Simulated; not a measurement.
Reactions of `B[CH2][GeH2][CH3]`.

Gas-phase electronic energies from the program, PBE0-D4/def2-TZVP geometries. CBS: MP2 limit from def2 TZ/QZ plus the TZ coupled-cluster correction, frozen cores. This one scheme is used for every species. For Ge, Se outer-core shells are correlated without core-valence functions, which leaves a few kJ/mol of doubt a bond. Scalar relativity is left out up to krypton. One conformer a species, not always the lowest. Close contacts that the SMILES don't draw, and that count in the energies: H···Al 2.02 Å in `B[NH][Al]([F])[SH]`; H···Al 1.99 Å in `B[NH][AlH][Cl]`.

```json
{"reaction": "`B[CH2][GeH2][CH3]` + H₂Se → `[CH3][GeH2][SeH]` + `BC`", "CCSD/CBS(def2) (kJ/mol)": "-56", "CCSD(T)/CBS(def2) (kJ/mol)": "-52"}
{"reaction": "`B[CH2][GeH2][CH3]` + `CNC` → `BN(C)C` + `[CH3][GeH2][CH3]`", "CCSD/CBS(def2) (kJ/mol)": "-138", "CCSD(T)/CBS(def2) (kJ/mol)": "-138"}
{"reaction": "`B[CH2][GeH2][CH3]` + `B[SiH2]F` → `B[SiH](B)F` + `[CH3][GeH2][CH3]`", "CCSD/CBS(def2) (kJ/mol)": "42", "CCSD(T)/CBS(def2) (kJ/mol)": "44"}
{"reaction": "`B[CH2][GeH2][CH3]` + `O[SiH2][AlH2]` → `BCO[SiH2][AlH2]` + `[CH3][GeH3]`", "CCSD/CBS(def2) (kJ/mol)": "114", "CCSD(T)/CBS(def2) (kJ/mol)": "116"}
{"reaction": "`B[CH2][GeH2][CH3]` + `C[SeH]` → `[CH3][GeH2][Se]C` + `BC`", "CCSD/CBS(def2) (kJ/mol)": "-54", "CCSD(T)/CBS(def2) (kJ/mol)": "-53"}
{"reaction": "`B[CH2][GeH2][CH3]` + `[NH2][Al]([F])[SH]` → `B[NH][Al]([F])[SH]` + `[CH3][GeH2][CH3]`", "CCSD/CBS(def2) (kJ/mol)": "-97", "CCSD(T)/CBS(def2) (kJ/mol)": "-98"}
{"reaction": "`B[CH2][GeH2][CH3]` + CH₃SH → `C[S][GeH2][CH3]` + `BC`", "CCSD/CBS(def2) (kJ/mol)": "-41", "CCSD(T)/CBS(def2) (kJ/mol)": "-39"}
{"reaction": "`B[CH2][GeH2][CH3]` + `[NH2][AlH][Cl]` → `B[NH][AlH][Cl]` + `[CH3][GeH2][CH3]`", "CCSD/CBS(def2) (kJ/mol)": "-95", "CCSD(T)/CBS(def2) (kJ/mol)": "-96"}
{"reaction": "`B[CH2][GeH2][CH3]` + HCl → `[CH3][GeH2][Cl]` + `BC`", "CCSD/CBS(def2) (kJ/mol)": "-73", "CCSD(T)/CBS(def2) (kJ/mol)": "-68"}
{"reaction": "`B[CH2][GeH2][CH3]` + `O[Si]Cl` → `CO[Si]Cl` + `B[CH2][GeH3]`", "CCSD/CBS(def2) (kJ/mol)": "84", "CCSD(T)/CBS(def2) (kJ/mol)": "86"}
```

Largest T1 diagnostic: 0.014, for `CO[Si]Cl`.

Wall times of runs on species here (2 to 13 atoms): PBE0-D4/def2-TZVP relaxation (25 runs), 0.65 s to 2.3 min each; PBE0-D4/def2-TZVP vibrational analysis (23 runs), 1.5 s to 7.1 min each. They ran on 2 to 4 threads of various AMD EPYC, Arm Neoverse and Intel Xeon processors (where recorded). Some hosts were shared with other jobs. The program was a development build.
